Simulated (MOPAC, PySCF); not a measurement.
C$_{3}$H$_{8}$Si, SMILES `CCC=[SiH2]` (C–C–C–Si torsion 118°), neutral singlet in the gas phase. 

Cartesian coordinates (Å):
```xyz
12

C     -1.6740    -0.0585     0.2283
C     -0.5591    -0.1635    -0.8073
C      0.7702    -0.4683    -0.1930
Si     2.1761     0.4982    -0.2423
H     -2.6389     0.1305    -0.2492
H     -1.7584    -0.9828     0.8059
H     -1.4717     0.7531     0.9307
H     -0.5089     0.7648    -1.3854
H     -0.8162    -0.9546    -1.5238
H      0.8271    -1.4009     0.3671
H      3.4330     0.0940     0.4215
H      2.2207     1.7880    -0.9661
```
Charge 0, spin multiplicity 1.

All levels are single points at this geometry (PBE0-D3(BJ)/def2-TZVP); Pople sets use spherical d functions. Orbital energies aren't observables, and empty levels follow the basis.

```json
[
 {"level": "PBE0-D3(BJ)/def2-TZVP in PySCF", "HOMO (eV)": "-6.19", "LUMO (eV)": "-1.05", "gap (eV)": "5.13", "dipole (D)": "0.24", "vertical IE, Delta-SCF (eV)": "–"},
 {"level": "B3LYP/6-311+G** in PySCF", "HOMO (eV)": "-6.01", "LUMO (eV)": "-1.27", "gap (eV)": "4.74", "dipole (D)": "0.26", "vertical IE, Delta-SCF (eV)": "–"},
 {"level": "B3LYP/6-31G* in PySCF", "HOMO (eV)": "-5.83", "LUMO (eV)": "-0.85", "gap (eV)": "4.98", "dipole (D)": "0.17", "vertical IE, Delta-SCF (eV)": "8.09"},
 {"level": "B3LYP/LANL2DZ in PySCF", "HOMO (eV)": "-5.99", "LUMO (eV)": "-0.97", "gap (eV)": "5.02", "dipole (D)": "0.27", "vertical IE, Delta-SCF (eV)": "–"},
 {"level": "BP86/6-31G* in PySCF", "HOMO (eV)": "-5.20", "LUMO (eV)": "-1.62", "gap (eV)": "3.58", "dipole (D)": "0.33", "vertical IE, Delta-SCF (eV)": "–"},
 {"level": "M06-2X/6-31G* in PySCF", "HOMO (eV)": "-7.06", "LUMO (eV)": "0.06", "gap (eV)": "7.12", "dipole (D)": "0.10", "vertical IE, Delta-SCF (eV)": "–"},
 {"level": "PBE/6-31G* in PySCF", "HOMO (eV)": "-5.11", "LUMO (eV)": "-1.54", "gap (eV)": "3.57", "dipole (D)": "0.33", "vertical IE, Delta-SCF (eV)": "8.10"},
 {"level": "SVWN5/6-31G* in PySCF", "HOMO (eV)": "-5.22", "LUMO (eV)": "-1.68", "gap (eV)": "3.54", "dipole (D)": "0.33", "vertical IE, Delta-SCF (eV)": "8.30"},
 {"level": "HF/3-21G in PySCF", "HOMO (eV)": "-8.08", "LUMO (eV)": "2.68", "gap (eV)": "10.75", "dipole (D)": "0.13", "vertical IE, Delta-SCF (eV)": "–"},
 {"level": "HF/6-31G* in PySCF", "HOMO (eV)": "-7.99", "LUMO (eV)": "2.58", "gap (eV)": "10.57", "dipole (D)": "0.28", "vertical IE, Delta-SCF (eV)": "6.79"},
 {"level": "AM1 in MOPAC", "HOMO (eV)": "-8.84", "LUMO (eV)": "-0.40", "gap (eV)": "8.44", "dipole (D)": "0.53", "vertical IE, Delta-SCF (eV)": "–"},
 {"level": "PM3 in MOPAC", "HOMO (eV)": "-8.35", "LUMO (eV)": "-0.52", "gap (eV)": "7.83", "dipole (D)": "0.17", "vertical IE, Delta-SCF (eV)": "–"},
 {"level": "PM7 in MOPAC", "HOMO (eV)": "-8.92", "LUMO (eV)": "-0.70", "gap (eV)": "8.22", "dipole (D)": "1.24", "vertical IE, Delta-SCF (eV)": "–"}
]
```
